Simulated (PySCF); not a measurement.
H5GeMgN, singlet, at a GFN2-xTB geometry (such geometries of metal compounds can be far from the true shape).

Here is a job for PySCF.
```python
from pyscf import gto, scf, tdscf

mol = gto.M(
    atom='''
Mg    0.26617056    1.22102758   -0.53707774
N    -0.81207045    2.12638915   -1.77237066
H    -1.24698601    3.03328076   -1.64154849
H    -0.70246454    2.03068423   -2.77718849
Ge    0.13463109   -0.93078152    0.63743613
H     0.84736679   -2.14739934    0.05188352
H     0.54759678   -1.14166926    2.09106185
H    -1.26326168   -1.52694284    0.72936278
''',
    basis='6-31g',
    verbose=4,
)

mf = scf.RHF(mol)
mf.kernel()
td = mf.TDA()
td.nstates = 5
td.kernel()
td.analyze()
```

Q: What does this run give for the total energy, lowest excitation energy found, excitation energies found?

A: 
The total energy comes out as -2331.9395 Eh. The lowest excitation energy found comes out as 5.16 eV and the excitation energies found is 5.16, 5.71, 5.97, 6.34, 6.84 eV.
